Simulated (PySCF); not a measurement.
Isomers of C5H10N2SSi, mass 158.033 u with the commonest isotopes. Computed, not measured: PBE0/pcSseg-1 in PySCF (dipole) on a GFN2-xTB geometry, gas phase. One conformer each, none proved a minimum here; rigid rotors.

Question: Order these by rotational constant A, smallest first.
A. `[NH2:1][SiH:2]([NH2:3])[CH2:4][c:5]1[cH:6][cH:7][cH:8][s:9]1` with H–N1–Si2–N3 70° and -68°, N1–Si2–N3–H -160° and 61°, N1–Si2–C4–C5 175°, Si2–C4–C5–C6 -96°
B. `[N:1]#[C:2][CH2:3][C:4]1([NH:5][SiH2:6][SH:7])[CH2:8][CH2:9]1` with C2–C3–C4–N5 62°, C3–C4–N5–Si6 140°, C4–N5–Si6–S7 -179°, N5–Si6–S7–H 52°
C. `[CH3:1][CH2:2][c:3]1[cH:4][c:5]([S:6][SiH3:7])[n:8][nH:9]1` with C1–C2–C3–C4 -89°, C4–C5–S6–Si7 -178°

Answer: B (1694 MHz), A (2641 MHz), C (3434 MHz).

Question: Order these by out-of-plane moment Σ m c² = (Ia + Ib − Ic)/2, smallest first.
A. `[CH3:1][CH2:2][c:3]1[cH:4][c:5]([S:6][SiH3:7])[n:8][nH:9]1` with C1–C2–C3–C4 -89°, C4–C5–S6–Si7 -178°
B. `[N:1]#[C:2][CH2:3][C:4]1([NH:5][SiH2:6][SH:7])[CH2:8][CH2:9]1` with C2–C3–C4–N5 62°, C3–C4–N5–Si6 140°, C4–N5–Si6–S7 -179°, N5–Si6–S7–H 52°
C. `[NH2:1][SiH:2]([NH2:3])[CH2:4][c:5]1[cH:6][cH:7][cH:8][s:9]1` with H–N1–Si2–N3 70° and -68°, N1–Si2–N3–H -160° and 61°, N1–Si2–C4–C5 175°, Si2–C4–C5–C6 -96°

Answer: A (26.66 u·Å²), B (40.79 u·Å²), C (62.51 u·Å²).

| SMILES | point group | Ia (u·Å²) | Ib (u·Å²) | Ic (u·Å²) | κ | μa (D) | μb (D) | μc (D) |
| --- | --- | --- | --- | --- | --- | --- | --- | --- |
| N#CCC1(N[SiH2]S)CC1 | C1 | 298.38 | 745.56 | 962.36 | -0.74 | 1.32 | 3.62 | 1.93 |
| N[SiH](N)Cc1cccs1 | C1 | 191.33 | 749.41 | 815.72 | -0.95 | 1.14 | 1.64 | 0.46 |
| CCc1cc(S[SiH3])n[nH]1 | C1 | 147.19 | 873.17 | 967.05 | -0.96 | 3.92 | 1.76 | 0.28 |

Time and hardware: 3 timed runs behind this (PBE0/pcSseg-1 NMR shielding; inputs of 19 atoms) took 81 s to 1.8 min of wall time each, on one thread of Arm Neoverse N1 or Intel Xeon at 2.5 GHz. The hosts were shared, so the times are rough.
